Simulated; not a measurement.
BH6P (SMILES B.P) moved off its minimum; all values from the program, cores frozen in correlated methods.
(charge 0, multiplicity 1)
```xyz
8

B      0.3780     0.9872     0.7207
H      1.4284     0.8097     0.9406
H      0.4106     2.0283    -0.1118
H     -0.3227     0.9950     1.6000
P     -0.1687    -0.4020    -0.3877
H      0.5157    -0.8762    -1.4882
H     -1.5569    -0.3592    -0.7802
H     -0.1181    -1.8301     0.3319
```

Forces at wB97M-V/def2-TZVPP (eV/Å):

```json
[
 {"atom": "B1", "Fx": "-0.837", "Fy": "2.769", "Fz": "-3.282"},
 {"atom": "H2", "Fx": "3.224", "Fy": "-0.834", "Fz": "0.869"},
 {"atom": "H3", "Fx": "-0.516", "Fy": "-1.391", "Fz": "1.208"},
 {"atom": "H4", "Fx": "-1.419", "Fy": "0.146", "Fz": "1.405"},
 {"atom": "P5", "Fx": "-1.185", "Fy": "-3.258", "Fz": "1.644"},
 {"atom": "H6", "Fx": "0.111", "Fy": "0.319", "Fz": "-0.632"},
 {"atom": "H7", "Fx": "0.962", "Fy": "-0.205", "Fz": "-0.043"},
 {"atom": "H8", "Fx": "-0.340", "Fy": "2.454", "Fz": "-1.170"}
]
```

Problem. Give the forces (eV/Å), the total energy and the dipole at CCSD(T)/cc-pV(T+d)Z.

Solution. 
```
atom      Fx      Fy      Fz
----  ------  ------  ------
B1    -0.827   2.851  -3.274
H2     3.355  -0.860   0.909
H3    -0.528  -1.321   1.172
H4    -1.494   0.157   1.491
P5    -1.233  -3.360   1.557
H6     0.138   0.324  -0.675
H7     0.927  -0.191  -0.054
H8    -0.338   2.401  -1.127
```
Energy -369.2366 hartree, dipole 3.98 D.
